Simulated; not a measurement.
**Match the barriers**

Saddle point of CH4NOSi, doublet (SiH₄O ([OH][SiH3]) + CN → SiH₃O ([O][SiH3]) + HCN ([CH][N]); bonds formed: H1–C4; bonds broken: H1–O2), PBE0-D4/def2-TZVP structure:

H1  (-0.274, -1.055, -0.727)
O2  (0.223, -1.087, 0.175)
Si3  (0.802, 0.329, 0.853)
C4  (-1.436, -0.391, -1.451)
N5  (-2.275, 0.131, -2.054)
H6  (-0.268, 1.042, 1.590)
H7  (1.397, 1.210, -0.179)
H8  (1.829, -0.179, 1.795)
(Å)

Computed with an electronic-structure code (basis: def2-TZVPP, with def2-QZVPP for the basis limit); correlated methods freeze the cores; orbitals are unrestricted. B3LYP uses VWN-RPA correlation. Extrapolation: Hartree–Fock as exp(−7.88 √X), correlation as X^−2.97. Four methods, as single points on the PBE0-D4 structures, gave these electronic barriers from the start structure: 2.05, 5.89, 10.18, 15.28 kcal/mol.

Problem. The methods were, in alphabetical order, B3LYP-D4, BHLYP-D4, HF, PBE-D4. Which gave which? (Judge from chemistry; the calculation decides.)

Solution. The calculation gives: PBE-D4 2.05; B3LYP-D4 5.89; BHLYP-D4 10.18; HF 15.28 kcal/mol. For comparison, CCSD(T) at an estimated basis limit (MP2 extrapolated from triple and quadruple zeta, plus CCSD(T) − MP2 in triple zeta) gives 10.00 kcal/mol.

T1 diagnostic: at most 0.051. ⟨S²⟩ of the unrestricted Hartree–Fock references: 0.76 to 1.10 (a pure state has 0.75). The T1 diagnostic is large here, which may signal multireference character or strong orbital relaxation, so CCSD(T) is less sure. The unrestricted reference is spin-contaminated, which hurts MP2 most.

Radical steps of this kind take place in plasma deposition and etching.

Labels in which every atom is bracketed show which atoms are joined, not bond orders.

For scale, one of the runs: CCSD(T)/def2-TZVPP, 191 basis functions, launched by `dft run in.yaml --threads 4 --pin off --events-out ev --progress --plain --max-ram 9574MiB`. Time: 3.9 min of wall clock on 4 CPU threads of an Intel Xeon; the host was shared. Peak host memory: 5.5 GiB.
